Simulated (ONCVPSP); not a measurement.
# Sc: excitation energies, all-electron against ONCV

| Quantity | Value |
| --- | --- |
| Element | Sc |
| Generator | ONCVPSP 4.0.1 |
| Type | optimised norm-conserving Vanderbilt (ONCV) |
| Functional | PBEsol |
| Relativity | scalar-relativistic |
| Frozen core | [Ne] |
| Valence charge | 11 |
| Reference configuration | 3s2 3p6 3d1 4s2 |
| Partial waves | 3s+4s: rc 1.75 bohr, ncon 4, nbas 7, qcut 6.6 1/bohr, 2 projectors; 3p: rc 1.25 bohr, ncon 4, nbas 7, qcut 6.4 1/bohr, 2 projectors, debl 0.3 Ha; 3d: rc 2.20 bohr, ncon 4, nbas 8, qcut 5.6 1/bohr, 2 projectors, debl 3.3 Ha |
| Local potential | polynomial inside 1.10 bohr (lpopt 3, dvloc0 1 Ha) |
| Core correction | polynomial model core, fcfact 0.42 |

In the p channel the program set the typed energies aside and used -1.233, 0.250 Ha.

Energies are relative to the spin-unpolarised reference configuration 3s2 3p6 3d1 4s2; without spin polarisation the order of configurations can differ from experiment. Not all tests gave a result: 1 of 4 tests not solved or not reliable.

```tsv
valence configuration	charge	ΔE all-electron (eV)	error AE − PS (meV)
3s2 3p6 3d1 4s1	+1	6.904	-0.3
3s2 3p6 3d1 4s0	+2	19.555	-3.2
3s2 3p6 3d2 4s0	+1	7.538	+82
```

Cost: the ONCVPSP run behind this took 3 s (wall time) on one thread (processor not recorded).
